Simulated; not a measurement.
Results of a calculation; reference values are marked as such.
All-electron atom: the caesium ion Cs26+ in [Ne] 3s2 3p4 3d10 4s1 4p2 (not the ground configuration). Level of theory: scalar-relativistic Kohn-Sham, PBE, spin-polarised, spherical densities, point nucleus; open shells are filled with parallel spins first (spin-orbit coupling, left out, can overturn this in heavy ions) (a radial shooting solver on a logarithmic mesh with Libxc functionals).

Normalised radial functions P(r) = r R(r), r in bohr:

| r | 3s down |
|---|---|
| 0.001319 | 0.1980 |
| 0.001676 | 0.2415 |
| 0.002131 | 0.2927 |
| 0.002731 | 0.3542 |
| 0.003472 | 0.4215 |
| 0.004413 | 0.4951 |
| 0.005656 | 0.5739 |
| 0.00719 | 0.6461 |
| 0.00914 | 0.7041 |
| 0.01171 | 0.7324 |
| 0.01489 | 0.7082 |
| 0.01893 | 0.6085 |
| 0.02426 | 0.4015 |
| 0.03083 | 0.0885 |
| 0.0392 | -0.3194 |
| 0.05023 | -0.7733 |
| 0.06386 | -1.1180 |
| 0.08118 | -1.2005 |
| 0.104 | -0.8513 |
| 0.1322 | -0.0689 |
| 0.1695 | 0.9835 |
| 0.2154 | 1.8282 |
| 0.2739 | 2.1149 |
| 0.3509 | 1.7412 |
| 0.4461 | 1.0417 |
| 0.5672 | 0.4361 |
| 0.7268 | 0.1132 |
| 0.9239 | 0.0179 |
| 1.175 | 0.0015 |
| 1.505 | 0.0000 |
| 1.913 | 0.0000 |

3s down: eigenvalue -2013.6 eV, 2 radial nodes at r = 0.0326, 0.135 bohr, <r> = 0.292 bohr, 90 % of the charge inside 0.426 bohr.

The calculation behind this took 0.23 s on one thread (processor not recorded).
